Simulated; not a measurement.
A set of 12 reactions (ligand exchange), with CCSD(T)/CBS values in kJ/mol:

| reaction | ΔE |
| --- | --- |
| `C[O][Ga]([F])[Cl]` + H–F → `C[O][Ga]([F])[F]` + HCl | 41.8 |
| `[CH3][V]([NH2])(=[O])[OH]` + NH₃ → `[NH2][V]([NH2])(=[O])[OH]` + CH₄ | -72.0 |
| `C[O][Ga]([F])[Cl]` + H–F → `[F][Ga]([F])[Cl]` + CH₃OH | -14.3 |
| `[F][InH][CH2]BS` + HI → `[F][InH][I]` + `CBS` | -124.4 |
| `CN(C)B(O)O` + H₂S → `OB(O)S` + `CNC` | 42.6 |
| `[SiH3]/N=C\N[SiH3]` + `C=C(N)Br` → `C=C(Br)N[SiH3]` + `N/C=N/[SiH3]` | -21.6 |
| `F[C]1([GeH3])O[SiH2]1` + `BC(=C)O` → `BC(=C)[O][GeH3]` + `FC1O[SiH2]1` | -37.3 |
| `[SiH3][CH2][InH][SiH3]` + `CNB[SiH3]` → `CN([SiH3])B[SiH3]` + `[SiH3][CH2][InH2]` | 5.8 |
| `C[SiH2][CH2][SbH2]` + `[OH][GaH2]` → `C[SiH2][O][GaH2]` + `[CH3][SbH2]` | -99.5 |
| `N[AsH]N[SiH3]` + H₂Te → `N[AsH][TeH]` + `N[SiH3]` | -67.4 |
| `C=N[CH]([AlH2])[SiH3]` + `O[SiH2]S` → `[AlH2][O][SiH2]S` + `C=NC[SiH3]` | -160.0 |
| `O[Si]1([SeH])CO1` + NH₃ → `N[Si]1(O)CO1` + H₂Se | -4.1 |

Computed with an electronic-structure code on PBE0-D4/def2-TZVP structures; ΔE is electronic, products minus reactants. CCSD(T)/CBS is the MP2 limit (def2-TZVPP, def2-QZVPP) plus CCSD(T) − MP2 in def2-TZVPP, frozen cores. This one scheme is used for every species. Double bonds are as drawn, so ΔE can hold a change between cis and trans. Functionals use def2-TZVPP. B3LYP here is the variant with VWN-RPA as its local correlation; programs differ in this. Elements past krypton have def2 core potentials. For As, Br, Ga, Ge, I, In, Sb, Se, Te, V outer-core shells are correlated without core-valence functions, which leaves a few kJ/mol of doubt a bond. Scalar relativity is left out up to krypton. Each species was taken in one conformer, which may not be the lowest.

Give the mean, mean absolute and largest difference (level minus CCSD(T)/CBS, kJ/mol) for: PBE0-D4, B3LYP-D4, ωB97M-V, PBE, r2SCAN, B3LYP, HF/def2-TZVPP, MP2/def2-TZVPP, SCS-MP2/def2-TZVPP, CCSD(T)/def2-TZVPP, SCS-MP2/def2-QZVPP, HF/CBS(def2), MP2/CBS(def2), CCSD/CBS(def2). (An estimate is asked.)

The program gave:
| level | mean | mean absolute | largest |
| --- | --- | --- | --- |
| PBE0-D4 | 0.8 | 5.1 | 11.8 |
| B3LYP-D4 | -3.3 | 3.8 | -8.8 |
| ωB97M-V | -1.7 | 3.3 | -10.0 |
| PBE | 0.8 | 9.2 | 20.7 |
| r2SCAN | -3.1 | 5.1 | -11.0 |
| B3LYP | -6.2 | 8.0 | -15.4 |
| HF/def2-TZVPP | -14.3 | 16.5 | -45.9 |
| MP2/def2-TZVPP | -1.8 | 4.2 | -14.2 |
| SCS-MP2/def2-TZVPP | -3.9 | 5.9 | 11.3 |
| CCSD(T)/def2-TZVPP | -0.3 | 3.6 | 12.7 |
| SCS-MP2/def2-QZVPP | -4.1 | 4.9 | -7.9 |
| HF/CBS(def2) | -15.3 | 17.5 | -46.2 |
| MP2/CBS(def2) | -1.5 | 3.4 | -14.0 |
| CCSD/CBS(def2) | -1.3 | 2.7 | 6.8 |

The largest T1 diagnostic in the set is 0.032, for `[NH2][V]([NH2])(=[O])[OH]` (customary mark 0.02).

CCSD(T)/CBS is a level of theory with its own doubt, and the functionals carry their triple-zeta basis error, so these figures describe this set and don't rank the functionals.

Wall times of runs on species here (2 to 15 atoms): PBE0-D4/def2-TZVPP single point (45 runs), 0.15 to 15 s each on 2 to 4 threads; CCSD(T)/def2-QZVPP single point (12 runs), 0.75 to 87 s each on 2 to 4 threads, plus one NVIDIA H100 GPU for 2 of the runs; B97M-V/def2-TZVPP single point (42 runs), 0.45 to 30 s each on 2 to 4 threads; MP2/def2-QZVPP single point (33 runs), 8 to 74 s each on 2 to 4 threads; PBE0-D4/def2-TZVP relaxation (45 runs), 0.6 s to 3.2 min each on 2 to 4 threads; PBE0-D4/def2-TZVP vibrational analysis (42 runs), 1.2 s to 6.5 min each on 2 to 4 threads. They ran on various AMD EPYC, Arm Neoverse and Intel Xeon processors (where recorded). Some hosts and some GPUs were shared, so the times are rough. The program was a development build.
